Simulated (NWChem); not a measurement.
System: C2H6BNO; SMILES of its parts BO.CC#N

Input file for NWChem:

```
start job
memory heap 200 mb stack 900 mb global 1100 mb
geometry units angstroms noautosym nocenter noautoz
  B      0.571263     1.626218     0.025784
  H      1.157596     1.744950    -1.051945
  H      1.318579     1.694290     0.996561
  O     -0.656257     2.312328     0.195392
  H     -1.034380     2.547950    -0.653824
  C     -0.296322    -2.538297     0.051757
  C      0.012894    -1.124056     0.034821
  N      0.255999     0.000316     0.021334
  H     -0.052762    -2.990677    -0.920316
  H     -1.367782    -2.679006     0.254626
  H      0.284385    -3.040710     0.838773
end
basis spherical
  * library 6-31g*
end
dft
  xc hfexch
  iterations 150
  mulliken
end
task dft energy
esp
  recalculate
  probe 0.07
  range 0.3
  factor 1.0
  spacing 0.02
end
task esp
```

The geometry was optimised at PBE0/def2-SVP.

Atomic charges in e: unrestrained fits to the electrostatic potential beside Mulliken populations; buried atoms are poorly determined by the fit.

Atoms are numbered as in the input.

Q: What results follow from this input? (Hartree-Fock/6-31G* (spherical d).) Quantities: ESP B1; Mulliken B1; ESP O4; Mulliken O4; ESP C6; Mulliken C6; ESP C7; Mulliken C7; ESP N8; Mulliken N8; relative RMS misfit of the potential (%).

A: 
```json
{
  "ESP B1": "0.65",
  "Mulliken B1": "0.47",
  "ESP O4": "-0.78",
  "Mulliken O4": "-0.80",
  "ESP C6": "-0.14",
  "Mulliken C6": "-0.56",
  "ESP C7": "0.32",
  "Mulliken C7": "0.39",
  "ESP N8": "-0.23",
  "Mulliken N8": "-0.39",
  "relative RMS misfit of the potential (%)": "12"
}
```
